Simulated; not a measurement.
## Nudged elastic band run: ClH10N3SiZr

Input file:

```yaml
crystal:
  periodic: [false, false, false]
  atoms:
    - { symbol: Zr, position_ang: [0.653639, -0.272616, -0.154311] }
    - { symbol: Cl, position_ang: [1.227331, -0.443878, 2.202245] }
    - { symbol: "N", position_ang: [2.259014, 0.336869, -1.254971] }
    - { symbol: H, position_ang: [3.185754, -0.052213, -1.189769] }
    - { symbol: H, position_ang: [2.286752, 1.104741, -1.903505] }
    - { symbol: "N", position_ang: [-0.853343, 1.077956, -0.441212] }
    - { symbol: H, position_ang: [-1.672221, 0.950914, -1.010845] }
    - { symbol: H, position_ang: [-0.89844, 1.995384, -0.028651] }
    - { symbol: "N", position_ang: [0.038801, -2.07056, -0.897195] }
    - { symbol: H, position_ang: [-0.61696, -2.68975, -0.448874] }
    - { symbol: H, position_ang: [0.373246, -2.51971, -1.732484] }
    - { symbol: Si, position_ang: [-3.995269, 0.516418, 1.69586] }
    - { symbol: H, position_ang: [-4.164687, -0.066745, 0.342879] }
    - { symbol: H, position_ang: [-5.274044, 0.395003, 2.43549] }
    - { symbol: H, position_ang: [-3.63841, 1.949748, 1.574601] }
    - { symbol: H, position_ang: [-2.931265, -0.211562, 2.423742] }
basis:
  gaussian: { orbitals: def2-SVP }
hamiltonian:
  xc: hf
neb:
  order_check: false
  images: 7
  f_tol: 0.05
  max_iterations: 60
  final_atoms:
    - { symbol: Zr, position_ang: [-0.51620999, -0.34397446, -0.57024852] }
    - { symbol: Cl, position_ang: [-0.05457923, 3.02005407, 1.88895129] }
    - { symbol: "N", position_ang: [1.20972059, -0.41151761, 0.51410316] }
    - { symbol: H, position_ang: [1.72698991, -1.23637254, 0.77007764] }
    - { symbol: H, position_ang: [1.67695963, 0.38260491, 0.92003218] }
    - { symbol: "N", position_ang: [-0.8928999, 1.42710227, -1.50794955] }
    - { symbol: H, position_ang: [-1.38781497, 1.5692553, -2.37265241] }
    - { symbol: H, position_ang: [-0.62492525, 2.33076745, -1.15328145] }
    - { symbol: "N", position_ang: [-0.78094883, -1.97088157, -1.7738958] }
    - { symbol: H, position_ang: [-1.4183233, -2.03210925, -2.55106655] }
    - { symbol: H, position_ang: [-0.32213996, -2.86293643, -1.68874992] }
    - { symbol: Si, position_ang: [-2.57203658, -0.53945471, 1.38487792] }
    - { symbol: H, position_ang: [-3.95939735, -0.58427783, 0.82750745] }
    - { symbol: H, position_ang: [-2.46409882, -1.73134773, 2.28223701] }
    - { symbol: H, position_ang: [-2.58821499, 0.63387626, 2.32661571] }
    - { symbol: H, position_ang: [-1.05218298, 2.34921085, 2.31644183] }
  initial_path:
    images:
      - { positions_ang: [[0.653639, -0.272616, -0.154311], [1.227331, -0.443878, 2.202245], [2.259014, 0.336869, -1.254971], [3.185754, -0.052213, -1.189769], [2.286752, 1.104741, -1.903505], [-0.853343, 1.077956, -0.441212], [-1.672221, 0.950914, -1.010845], [-0.89844, 1.995384, -0.028651], [0.038801, -2.07056, -0.897195], [-0.61696, -2.68975, -0.448874], [0.373246, -2.51971, -1.732484], [-3.995269, 0.516418, 1.69586], [-4.164687, -0.066745, 0.342879], [-5.274044, 0.395003, 2.43549], [-3.63841, 1.949748, 1.574601], [-2.931265, -0.211562, 2.423742]] }
      - { positions_ang: [[0.48980656, -0.19133257, -0.11598236], [0.92043712, -0.31226344, 2.36889519], [2.21377009, 0.29570772, -1.12603798], [3.04717766, -0.21801859, -1.12005906], [2.34560888, 1.10788086, -1.6580468], [-0.92782924, 1.25374113, -0.51952524], [-1.79572726, 1.12835383, -1.01698564], [-0.84585415, 2.17931476, -0.23030173], [-0.20358408, -2.00760944, -0.85211287], [-0.81939794, -2.63218635, -0.34502236], [0.0597629, -2.40880735, -1.73535115], [-3.68584186, 0.36063673, 1.5018227], [-3.99572652, -0.31805482, 0.28319562], [-4.65081439, 0.16292309, 2.40555952], [-3.57565296, 1.76360513, 1.38137076], [-2.59623682, -0.16389169, 2.39158141]] }
      - { positions_ang: [[0.32597412, -0.11004914, -0.07765371], [0.61354325, -0.18064889, 2.53554538], [2.16852618, 0.25454643, -0.99710497], [2.90860132, -0.38382417, -1.05034913], [2.40446576, 1.11102071, -1.41258861], [-1.00231548, 1.42952626, -0.59783848], [-1.91923351, 1.30579366, -1.02312627], [-0.79326829, 2.36324552, -0.43195246], [-0.44596916, -1.94465889, -0.80703075], [-1.02183587, -2.5746227, -0.24117071], [-0.25372019, -2.29790469, -1.7382183], [-3.37641472, 0.20485546, 1.3077854], [-3.82676605, -0.56936463, 0.22351224], [-4.02758478, -0.06915681, 2.37562903], [-3.51289592, 1.57746226, 1.18814052], [-2.26120864, -0.11622138, 2.35942082]] }
      - { positions_ang: [[0.16214167, -0.0287657, -0.03932507], [0.30664937, -0.04903433, 2.70219557], [2.12328227, 0.21338515, -0.86817195], [2.77002498, -0.54962976, -0.98063919], [2.46332264, 1.11416057, -1.16713041], [-1.07680173, 1.60531139, -0.67615172], [-2.04273977, 1.48323349, -1.02926691], [-0.74068244, 2.54717628, -0.63360319], [-0.68835425, -1.88170833, -0.76194862], [-1.22427381, -2.51705906, -0.13731907], [-0.56720329, -2.18700204, -1.74108546], [-3.06698759, 0.04907419, 1.1137481], [-3.65780557, -0.82067445, 0.16382887], [-3.40435517, -0.30123672, 2.34569855], [-3.45013888, 1.3913194, 0.99491029], [-1.92618045, -0.06855108, 2.32726023]] }
      - { positions_ang: [[-0.00169077, 0.05251773, -0.00099642], [-0.0002445, 0.08258023, 2.86884576], [2.07803836, 0.17222386, -0.73923894], [2.63144864, -0.71543535, -0.91092926], [2.52217952, 1.11730043, -0.92167221], [-1.15128797, 1.78109652, -0.75446496], [-2.16624602, 1.66067331, -1.03540754], [-0.68809659, 2.73110704, -0.83525393], [-0.93073933, -1.81875777, -0.71686649], [-1.42671175, -2.45949541, -0.03346742], [-0.88068639, -2.07609938, -1.74395261], [-2.75756045, -0.10670708, 0.9197108], [-3.48884509, -1.07198426, 0.10414549], [-2.78112556, -0.53331662, 2.31576806], [-3.38738184, 1.20517653, 0.80168005], [-1.59115227, -0.02088077, 2.29509963]] }
      - { positions_ang: [[-0.13032057, -0.04660532, -0.14330945], [-0.01382818, 0.81694869, 2.62387214], [1.86095892, 0.02628849, -0.42590341], [2.40533396, -0.84566964, -0.49067753], [2.31087455, 0.93362655, -0.46124612], [-1.08669095, 1.69259796, -0.94283611], [-1.97163826, 1.63781881, -1.36971876], [-0.67230375, 2.63102214, -0.91476081], [-0.8932917, -1.85678872, -0.98112382], [-1.42461464, -2.35264887, -0.66286721], [-0.74104978, -2.27280864, -1.73015194], [-2.71117948, -0.21489399, 1.03600258], [-3.60648316, -0.95005766, 0.28498598], [-2.70186887, -0.8328244, 2.3073853], [-3.18759013, 1.06235146, 1.18291396], [-1.45640995, 0.57164214, 2.30043518]] }
      - { positions_ang: [[-0.25895038, -0.14572836, -0.28562247], [-0.02741187, 1.55131715, 2.37889853], [1.64387947, -0.11964687, -0.11256789], [2.17921928, -0.97590394, -0.07042581], [2.09956957, 0.74995267, -0.00082002], [-1.02209393, 1.60409939, -1.13120726], [-1.7770305, 1.61496431, -1.70402998], [-0.65651092, 2.53093724, -0.99426769], [-0.85584408, -1.89481967, -1.24538115], [-1.42251753, -2.24580233, -1.29226699], [-0.60141317, -2.4695179, -1.71635126], [-2.66479851, -0.3230809, 1.15229436], [-3.72412122, -0.82813105, 0.46582647], [-2.62261219, -1.13233217, 2.29900254], [-2.98779841, 0.9195264, 1.56414788], [-1.32166763, 1.16416504, 2.30577073]] }
      - { positions_ang: [[-0.38758018, -0.24485141, -0.4279355], [-0.04099555, 2.28568561, 2.13392491], [1.42680003, -0.26558224, 0.20076764], [1.9531046, -1.10613824, 0.34982592], [1.8882646, 0.56627879, 0.45960608], [-0.95749692, 1.51560083, -1.3195784], [-1.58242273, 1.59210981, -2.03834119], [-0.64071808, 2.43085234, -1.07377457], [-0.81839645, -1.93285062, -1.50963847], [-1.42042042, -2.13895579, -1.92166677], [-0.46177657, -2.66622717, -1.70255059], [-2.61841754, -0.4312678, 1.26858614], [-3.84175928, -0.70620444, 0.64666696], [-2.5433555, -1.43183995, 2.29061978], [-2.7880067, 0.77670133, 1.9453818], [-1.1869253, 1.75668795, 2.31110628]] }
      - { positions_ang: [[-0.51620999, -0.34397446, -0.57024852], [-0.05457923, 3.02005407, 1.88895129], [1.20972059, -0.41151761, 0.51410316], [1.72698991, -1.23637254, 0.77007764], [1.67695963, 0.38260491, 0.92003218], [-0.8928999, 1.42710227, -1.50794955], [-1.38781497, 1.5692553, -2.37265241], [-0.62492525, 2.33076745, -1.15328145], [-0.78094883, -1.97088157, -1.7738958], [-1.4183233, -2.03210925, -2.55106655], [-0.32213996, -2.86293643, -1.68874992], [-2.57203658, -0.53945471, 1.38487792], [-3.95939735, -0.58427783, 0.82750745], [-2.46409882, -1.73134773, 2.28223701], [-2.58821499, 0.63387626, 2.32661571], [-1.05218298, 2.34921085, 2.31644183]] }
```

Run as:

```bash
$ dft run input.yaml --threads 4 --pin off --max-ram 5120MiB --backend cpu --events-out ev --progress --plain --runs-dir out
```

Output, in part (warnings, iteration lines, the closing report on the highest movable image, with atoms numbered from 0):

```
NEB end point (image 0): max|allowed force component| = 2.202e-2 eV/Å (the criterion of neb.relax_end_points is 1.000e-2)
NEB end point (image 8): max|allowed force component| = 5.572e-3 eV/Å (the criterion of neb.relax_end_points is 1.000e-2)
NEB iter   1: max|band force component| = 4.981e1 eV/Å  barrier→ = 13.6857 eV  barrier← = 11.3459 eV  Δτ_max = 0.2000 Å  (360 SCF iters)
NEB iter   2: max|band force component| = 7.562e0 eV/Å  barrier→ = 4.7407 eV  barrier← = 2.4010 eV  Δτ_max = 0.2000 Å  (253 SCF iters)
NEB iter   3: max|band force component| = 4.133e0 eV/Å  barrier→ = 3.9024 eV  barrier← = 1.5627 eV  Δτ_max = 0.2000 Å  (246 SCF iters)
NEB iter   4: max|band force component| = 7.480e0 eV/Å  barrier→ = 4.5552 eV  barrier← = 2.2155 eV  Δτ_max = 0.1018 Å  (246 SCF iters)
NEB iter   5: max|band force component| = 1.761e0 eV/Å  barrier→ = 3.2797 eV  barrier← = 0.9399 eV  Δτ_max = 0.2000 Å  (240 SCF iters)
NEB iter   6: max|band force component| = 1.483e0 eV/Å  barrier→ = 3.1102 eV  barrier← = 0.7704 eV  Δτ_max = 0.2000 Å  (235 SCF iters)
NEB iter   7: max|band force component| = 2.225e0 eV/Å  barrier→ = 3.6381 eV  barrier← = 1.2984 eV  Δτ_max = 0.1031 Å  (244 SCF iters)
NEB iter   8: max|band force component| = 6.721e-1 eV/Å  barrier→ = 3.0913 eV  barrier← = 0.7516 eV  Δτ_max = 0.2000 Å  (245 SCF iters)
NEB iter   9: max|band force component| = 3.880e-1 eV/Å  barrier→ = 3.1005 eV  barrier← = 0.7607 eV  CI = image 5  Δτ_max = 0.1975 Å  (241 SCF iters)
NEB iter  10: max|band force component| = 5.364e-1 eV/Å  barrier→ = 3.0778 eV  barrier← = 0.7381 eV  CI = image 5  Δτ_max = 0.1010 Å  (235 SCF iters)
NEB iter  11: max|band force component| = 9.797e-1 eV/Å  barrier→ = 3.1062 eV  barrier← = 0.7664 eV  CI = image 5  Δτ_max = 0.0500 Å  (253 SCF iters)
NEB iter  12: max|band force component| = 1.074e0 eV/Å  barrier→ = 3.1057 eV  barrier← = 0.7659 eV  CI = image 5  Δτ_max = 0.1004 Å  (253 SCF iters)
NEB iter  13: max|band force component| = 1.268e0 eV/Å  barrier→ = 3.1210 eV  barrier← = 0.7812 eV  CI = image 5  Δτ_max = 0.2000 Å  (251 SCF iters)
NEB iter  14: max|band force component| = 1.461e0 eV/Å  barrier→ = 3.1289 eV  barrier← = 0.7891 eV  CI = image 5  Δτ_max = 0.2000 Å  (232 SCF iters)
NEB iter  15: max|band force component| = 1.919e0 eV/Å  barrier→ = 3.2500 eV  barrier← = 0.9103 eV  CI = image 5  Δτ_max = 0.2000 Å  (241 SCF iters)
NEB iter  16: max|band force component| = 2.061e0 eV/Å  barrier→ = 3.2489 eV  barrier← = 0.9091 eV  CI = image 5  Δτ_max = 0.2000 Å  (239 SCF iters)
NEB iter  17: max|band force component| = 1.506e0 eV/Å  barrier→ = 3.3566 eV  barrier← = 1.0168 eV  CI = image 5  Δτ_max = 0.2000 Å  (231 SCF iters)
NEB iter  18: max|band force component| = 1.485e0 eV/Å  barrier→ = 3.4672 eV  barrier← = 1.1275 eV  CI = image 5  Δτ_max = 0.2000 Å  (243 SCF iters)
NEB iter  19: max|band force component| = 1.271e0 eV/Å  barrier→ = 3.6147 eV  barrier← = 1.2749 eV  CI = image 5  Δτ_max = 0.2000 Å  (238 SCF iters)
NEB iter  20: max|band force component| = 1.355e0 eV/Å  barrier→ = 3.7486 eV  barrier← = 1.4088 eV  CI = image 5  Δτ_max = 0.1403 Å  (237 SCF iters)
NEB iter  21: max|band force component| = 9.423e-1 eV/Å  barrier→ = 3.5587 eV  barrier← = 1.2190 eV  CI = image 5  Δτ_max = 0.1603 Å  (248 SCF iters)
NEB iter  22: max|band force component| = 1.392e0 eV/Å  barrier→ = 3.4458 eV  barrier← = 1.1061 eV  CI = image 5  Δτ_max = 0.0809 Å  (241 SCF iters)
NEB iter  23: max|band force component| = 9.583e-1 eV/Å  barrier→ = 3.4360 eV  barrier← = 1.0963 eV  CI = image 5  Δτ_max = 0.1610 Å  (245 SCF iters)
NEB iter  24: max|band force component| = 4.205e-1 eV/Å  barrier→ = 3.4306 eV  barrier← = 1.0909 eV  CI = image 5  Δτ_max = 0.0621 Å  (246 SCF iters)
NEB iter  25: max|band force component| = 2.630e-1 eV/Å  barrier→ = 3.4108 eV  barrier← = 1.0711 eV  CI = image 5  Δτ_max = 0.0466 Å  (230 SCF iters)
NEB iter  26: max|band force component| = 1.432e-1 eV/Å  barrier→ = 3.4074 eV  barrier← = 1.0677 eV  CI = image 5  Δτ_max = 0.0595 Å  (243 SCF iters)
NEB iter  27: max|band force component| = 5.890e-2 eV/Å  barrier→ = 3.4055 eV  barrier← = 1.0658 eV  CI = image 5  Δτ_max = 0.0426 Å  (241 SCF iters)
NEB iter  28: max|band force component| = 4.579e-2 eV/Å  barrier→ = 3.4054 eV  barrier← = 1.0656 eV  CI = image 5  Δτ_max = 0.0000 Å  (506 SCF iters)
Total energy: -26227.24546751 eV, -963.8334934654 hartree
Atom 0 at    -0.299199     0.036064    -0.243504 Å, force     0.004327     0.008952    -0.010859 eV/Å
Atom 1 at     0.014467     0.059762     2.474909 Å, force    -0.027458    -0.000673     0.030438 eV/Å
Atom 2 at     1.735984     0.187528    -0.445904 Å, force     0.034625    -0.012366    -0.007422 eV/Å
Atom 3 at     2.393877    -0.569176    -0.354870 Å, force    -0.008889    -0.003435     0.000995 eV/Å
Atom 4 at     2.267291     1.040716    -0.498089 Å, force    -0.014866     0.013878    -0.001383 eV/Å
Atom 5 at    -0.898723     1.731529    -1.221827 Å, force    -0.020442    -0.045866     0.037901 eV/Å
Atom 6 at    -1.844413     2.046541    -1.348536 Å, force     0.014735     0.022379    -0.020562 eV/Å
Atom 7 at    -0.292339     2.306559    -1.782004 Å, force    -0.003698     0.015409    -0.009211 eV/Å
Atom 8 at    -0.650789    -1.782968    -1.111082 Å, force    -0.002019    -0.001626    -0.001813 eV/Å
Atom 9 at    -1.542884    -2.219418    -1.264499 Å, force     0.001872     0.001918     0.000841 eV/Å
Atom 10 at     0.049867    -2.320744    -1.593728 Å, force    -0.003245     0.001034     0.003942 eV/Å
Atom 11 at    -3.024471    -0.099641     1.131422 Å, force    -0.012581    -0.005177     0.021190 eV/Å
Atom 12 at    -3.881982    -1.318547     1.262263 Å, force     0.006435     0.007930    -0.003565 eV/Å
Atom 13 at    -2.549309    -0.095427     2.683778 Å, force    -0.010633     0.002177     0.001510 eV/Å
Atom 14 at    -3.992899     1.029678     1.287731 Å, force     0.006051    -0.003150    -0.001838 eV/Å
Atom 15 at    -1.504580    -0.032457     2.636941 Å, force     0.035785    -0.001384    -0.040165 eV/Å
Dipole moment:     0.267333     0.012738    -0.367646 e Å
```

The run converged. Neighbouring images differ by up to 2.7 eV, so the band resolves the path poorly. A vibrational analysis at the climbing image gives 2 clearly imaginary modes (1195i, 60i cm⁻¹): a point of higher order. A lower path may pass nearby, or the ends, which weren't checked, may share the extra mode. The orbitals stay closed-shell, which can raise the energy where a bond breaks towards radicals; this wasn't checked here.

Final band (atoms are numbered from 1 in the order of the input):

| image | path coordinate (Å) | energy (kJ/mol) | Zr1–Cl2 (Å) | Si12–H16 (Å) | Zr1–Si12 (Å) |
| --- | --- | --- | --- | --- | --- |
| 0 | 0.00 | 0.0 | 2.43 | 1.48 | 5.07 |
| 1 | 1.85 | 1.5 | 2.43 | 1.48 | 4.94 |
| 2 | 3.71 | 3.0 | 2.43 | 1.48 | 5.06 |
| 3 | 5.56 | 11.0 | 2.44 | 1.48 | 4.37 |
| 4 | 7.41 | 71.4 | 2.49 | 1.46 | 3.78 |
| 5 | 9.26 | 328.6 | 2.74 | 2.14 | 3.06 |
| 6 | 11.86 | 254.4 | 4.44 | 2.95 | 2.90 |
| 7 | 14.46 | 233.0 | 4.78 | 3.23 | 2.85 |
| 8 | 17.05 | 225.8 | 4.19 | 3.39 | 2.84 |

Time of the run: 7.3 min on 4 threads of Arm Neoverse V2, with other jobs on the host, peak memory 0.49 GiB.
